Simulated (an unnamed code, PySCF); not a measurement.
Species: sum formula H4SiO3, net charge 0, singlet state. 
Coordinates optimised at B3LYP-D3(BJ)/def2-TZVP (unnamed code):
```xyz
8

Si    -0.0587    -0.0072     0.3320
O     -0.8045     1.2476    -0.4287
O     -0.6054    -1.3510    -0.4279
O      1.5735     0.0304     0.2488
H     -0.3525     0.0077     1.7720
H     -0.6704     2.1355    -0.0886
H     -1.4537    -1.2902    -0.8746
H      1.9903    -0.1684    -0.5943
```
Charge 0, spin multiplicity 1.

Dipole moments at this geometry, in debye (magnitudes).

```
level                    program  dipole (D)
-----------------------  -------  ----------
HF/def2-TZVPD              PySCF        1.64
SVWN5/def2-TZVPD         unnamed        1.56
PBE/def2-TZVPD           unnamed        1.52
revPBE/def2-TZVPD        unnamed        1.52
r2SCAN/def2-TZVPD          PySCF        1.57
B3LYP/def2-TZVPD         unnamed        1.55
BHLYP/def2-TZVPD         unnamed        1.59
TPSSh/def2-TZVPD           PySCF        1.55
r2SCAN0/def2-TZVPD       unnamed        1.58
M06-2X/def2-TZVPD          PySCF        1.56
CAM-B3LYP/def2-TZVPD     unnamed        1.57
wB97M-V/def2-TZVPD       unnamed        1.58
wB97X-V/def2-TZVPD       unnamed        1.57
CCSD(T)/aug-cc-pV(D+d)Z  unnamed        1.55
```
